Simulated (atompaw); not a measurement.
Building the PAW (atompaw) potential for germanium (PBEsol, scalar-relativistic).

```
Element                 : Ge (Z = 32)
Generator               : atompaw 4.2.0.5
Type                    : PAW
Functional              : PBEsol
Relativity              : scalar-relativistic
Frozen core             : [Ar]
Valence charge          : 14
Reference configuration : 3d10 4s2 4p2
Partial waves           : 4s (bound): rc 1.40 bohr; 4s channel at 3.3 Ry: rc 1.40 bohr; 4p (bound): rc 1.40 bohr; 4p channel at 4.75 Ry: rc 1.40 bohr; 3d (bound): rc 1.40 bohr; 3d channel at -0.6 Ry: rc 0.85 bohr
Local potential         : troulliermartins scheme with l = 3 at 0 Ry, radius 0.90 bohr
Core correction         : smooth core density matched at 1.15 bohr
Augmentation charge     : sinc compensation charge, radius 1.35 bohr; PAW radius 1.40 bohr; waves and projectors: custom rrkj gramschmidtortho
```

All-electron outer shells of the reference configuration (PBEsol, scalar-relativistic, ld1.x):

```json
{"shell": "3s", "level (eV)": "-168.12", "outermost node (bohr)": "0.26", "outermost maximum (bohr)": "0.54"}
{"shell": "3p", "level (eV)": "-115.43", "outermost node (bohr)": "0.23", "outermost maximum (bohr)": "0.54"}
{"shell": "3d", "level (eV)": "-29.31", "outermost node (bohr)": "–", "outermost maximum (bohr)": "0.50"}
{"shell": "4s", "level (eV)": "-11.74", "outermost node (bohr)": "0.77", "outermost maximum (bohr)": "1.75"}
{"shell": "4p", "level (eV)": "-3.90", "outermost node (bohr)": "0.82", "outermost maximum (bohr)": "2.22"}
```

Question: Estimate the cutoffs (Ry, on a coarse ladder) from which the occupation-weighted sum of valence levels, in a spherical-Bessel basis at the reference potential, stays within 10 and 1 mRy of its value at 400 Ry.

Answer: 55 Ry and 100 Ry.

Question: What does a ghost test show?

Answer: Ghost states, extra bound levels that the all-electron valence spectrum of the same l lacks: s at -214.0 eV, p at -108.3 eV. A true bound ghost makes a file unfit for plane-wave use.

Question: Is the overlap operator S = 1 + Σ q|β⟩⟨β| positive definite (Bessel basis up to 400 Ry)?

Answer: Yes: its lowest eigenvalue is 0.07 (d channel).

Question: Which valence shell sets the plane-wave cutoff?

Answer: 3d: its level needs 55 Ry to come within 1 mRy, against 30 Ry for 4p.

Run time: the atompaw run behind this took 6.6 s on one thread (processor not recorded).
